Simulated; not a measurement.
Computed with an electronic-structure code on PBE0-D4/def2-TZVP structures; ΔE is electronic, products minus reactants. CBS: MP2 limit from def2 TZ/QZ plus the TZ coupled-cluster correction, frozen cores. DFT in def2-TZVPP. Each species was taken in one conformer, which may not be the lowest.

Consider the ligand exchange at a B–C bond: `BCOC(F)F` + `C[SiH](F)P` → `BP[SiH](C)F` + `COC(F)F`.

CCSD(T)/CBS gives -0.51 eV.

(1) Another level gave -0.55 eV. Which?
A. revPBE-D4/def2-TZVPP
B. ωB97X-V/def2-TZVPP
C. BLYP-D4/def2-TZVPP
D. HF/def2-TZVPP

Largest T1 diagnostic among the species: 0.015.

## Answers

(1) A. revPBE-D4 -0.55, ωB97X-V -0.45, HF/def2-TZVPP -0.40, BLYP-D4 -0.50 eV.

In def2-TZVPP, CCSD(T) changes the Hartree–Fock value by −0.10 eV (the triples alone add −0.03 eV) and MP2 changes it by −0.14 eV. Leaving LDA and LC-ωPBE aside and taking each functional with its dispersion term where it has one, the values, not all of them listed here, spread over 0.13 eV, from PBE-D4 to ωB97M-V.

CCSD(T)/CBS has its own doubt, a few kJ/mol and more with outer-core shells, so smaller differences from it don't rank the levels.

Wall-clock times of runs on species here: CCSD(T)/def2-TZVPP single point (4 runs), 2.6 s to 3.4 min each. They ran on 2 to 4 threads of various AMD EPYC and Arm Neoverse processors, plus one NVIDIA H100 GPU for one of the runs. Shared hosts and GPUs; development build.
